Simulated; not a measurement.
Al(Me)(OH)(PH2) (CH6AlOP), SMILES [CH3][Al]([OH])[PH2].

The structure is a stationary point at B3LYP-D3(BJ)/def2-SVP. The structure was generated by enumeration; whether it is a known compound was not checked. Other conformers were not sampled.

Two levels are set side by side: PBE/def2-SVPD and PBE0/def2-SVPD. Energy differences of separate SCF runs at the same geometry; the states with an electron removed or added have multiplicity 2 and 2. Differences are taken from unrounded values.

```
quantity                            PBE
---------------------------------  ----
vertical ionisation energy (eV)    8.86
vertical singlet–triplet gap (eV)  4.56
```

Problem. These are the PBE values. What does PBE0 give? (An estimate is asked for; the answer gives what the named calculation found.)

Solution. 
| quantity | PBE0 | PBE minus PBE0 |
|---|---|---|
| vertical ionisation energy (eV) | 9.09 | -0.23 |
| vertical singlet–triplet gap (eV) | 4.78 | -0.22 |
